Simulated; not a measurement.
Reactions of `OC[CH2][GeH3]`.

Gas-phase electronic energies from the program, PBE0-D4/def2-TZVP geometries. CBS: MP2 limit from def2 TZ/QZ plus the TZ coupled-cluster correction, frozen cores. For Ge outer-core shells are correlated without core-valence functions, which leaves a few kJ/mol of doubt a bond. Scalar relativity is left out up to krypton. Each species was taken in one conformer, which may not be the lowest.

**Question.** Order these by ΔE at CCSD(T)/CBS, lowest first. (An estimate is asked.)
A. `OC[CH2][GeH3]` + `CC(Cl)CF` → `FC[CH](Cl)[GeH3]` + `CCCO`
B. `OC[CH2][GeH3]` + `C=CN[SiH2]Cl` → `C=C[N]([GeH3])[SiH2]Cl` + ethanol
C. `OC[CH2][GeH3]` + propene → `C=C[CH2][GeH3]` + ethanol
D. `OC[CH2][GeH3]` + `NBS` → `NB[S][GeH3]` + ethanol
E. `OC[CH2][GeH3]` + silanol → `OCCO[SiH3]` + GeH₄
F. `OC[CH2][GeH3]` + `C=NC#N` → `C=[N][GeH3]` + `N#CCCO`

**Answer.** D (-14.4 kcal/mol), F (-11.3 kcal/mol), B (-6.8 kcal/mol), C (-0.7 kcal/mol), A (+4.6 kcal/mol), E (+14.7 kcal/mol).

Largest T1 diagnostic: 0.016, for `C=NC#N`.

Wall-clock times of runs on species here: PBE0-D4/def2-TZVP vibrational analysis (13 runs), 17 s to 3.9 min each. They ran on 2 to 4 threads of various Arm Neoverse and Intel Xeon processors (where recorded). Some shared hosts; development build.
